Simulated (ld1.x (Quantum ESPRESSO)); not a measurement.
Logarithmic derivatives: dysprosium, PAW

ld1.x (Quantum ESPRESSO) 7.5 input, shortened:

```
&input
   title='Dy', zed=66., rel=1, dft='PBESOL', iswitch=3,
   config='[Xe] 4f10 5d0 6s2 6p0'
 /
 &inputp
   pseudotype=3, lpaw=.true., tm=.true., lloc=-2, rcloc=1.75,
   nlcc=.true., rcore=1.25,
   which_augfun='BESSEL', rmatch_augfun=1.15
 /
8
5S  1  0   2.00   0.00  2.20  2.70  0.0
6S  2  0   2.00   0.00  2.20  2.70  0.0
5P  2  1   6.00   0.00  2.05  2.50  0.0
6P  3  1   0.00   0.00  2.05  2.50  0.0
5D  3  2   0.00   0.00  2.10  2.30  0.0
5D  3  2   0.00   3.75  2.10  2.30  0.0
4F  4  3  10.00   0.00  1.15  1.60  0.0
4F  4  3   0.00   4.10  1.15  1.60  0.0
 &test
   configts(1)='4f10 5s2 5p6 5d0 6s2 6p0'
 /
```

The phase is arctan(r·u′/u) with u = r·R(r), unwrapped; energies in Ry, scanned from -6 to 5 Ry. A pole is an energy at which the radial function vanishes at the test radius. The pseudo phase is shifted by a multiple of π to meet the all-electron one at the reference energy, and phase errors are pseudo minus all-electron; the curves can meet again beyond the range given. Levels narrower than the energy grid can be missing from the lists of poles.

Q: For each channel, where are the poles, and over which energies does the pseudopotential scatter like the atom?

A:

```tsv
channel	radius (bohr)	reference energy (Ry)	poles, all-electron	poles, pseudo	unbroken range about the reference energy with phases within 0.05 rad	phase error 1 Ry above the reference energy (rad)
s	2.94	-0.28	-3.56, 2.38	-3.56, 2.49	below 4.5	+0.005
p	2.94	-0.08	-1.73, 3.73	-1.73, 4.15	the whole range	+0.021
d	2.94	-0.09	0.72	0.73	the whole range	+0.002
f	2.94	-0.23	-0.20, 3.53	-0.20, 3.54	the whole range	+0.002
```

The ghost test of this file was not conclusive. Its overlap operator is not positive definite in a basis up to 400 Ry (lowest eigenvalue p -0.08, d -0.35), so the file is unfit for use: the generalised eigenproblem breaks down once the basis is large enough, and its test numbers describe a broken file.

Phases in the p channel:

| E (Ry) | all-electron | pseudo |
| --- | --- | --- |
| -6.00 | 1.423 | 1.424 |
| -5.74 | 1.419 | 1.420 |
| -5.48 | 1.415 | 1.415 |
| -5.22 | 1.411 | 1.411 |
| -4.96 | 1.405 | 1.406 |
| -4.70 | 1.400 | 1.400 |
| -4.44 | 1.393 | 1.394 |
| -4.18 | 1.386 | 1.387 |
| -3.92 | 1.378 | 1.378 |
| -3.66 | 1.368 | 1.368 |
| -3.40 | 1.355 | 1.356 |
| -3.14 | 1.340 | 1.340 |
| -2.88 | 1.318 | 1.319 |
| -2.62 | 1.284 | 1.285 |
| -2.36 | 1.216 | 1.216 |
| -2.10 | 0.930 | 0.932 |
| -1.84 | -1.377 | -1.377 |
| -1.58 | -1.667 | -1.666 |
| -1.32 | -1.744 | -1.744 |
| -1.06 | -1.792 | -1.792 |
| -0.80 | -1.834 | -1.834 |
| -0.54 | -1.880 | -1.880 |
| -0.28 | -1.937 | -1.937 |
| -0.02 | -2.014 | -2.014 |
| 0.24 | -2.131 | -2.130 |
| 0.50 | -2.329 | -2.326 |
| 0.76 | -2.699 | -2.688 |
| 1.02 | -3.311 | -3.284 |
| 1.28 | -3.876 | -3.845 |
| 1.54 | -4.194 | -4.168 |
| 1.80 | -4.367 | -4.344 |
| 2.06 | -4.470 | -4.450 |
| 2.32 | -4.539 | -4.519 |
| 2.58 | -4.588 | -4.569 |
| 2.84 | -4.626 | -4.606 |
| 3.10 | -4.656 | -4.635 |
| 3.36 | -4.682 | -4.659 |
| 3.62 | -4.704 | -4.679 |
| 3.88 | -4.724 | -4.696 |
| 4.14 | -4.743 | -4.712 |
| 4.40 | -4.761 | -4.726 |
| 4.66 | -4.779 | -4.739 |
| 4.92 | -4.798 | -4.751 |

The run behind this needed 4.7 s on one thread (processor not recorded).
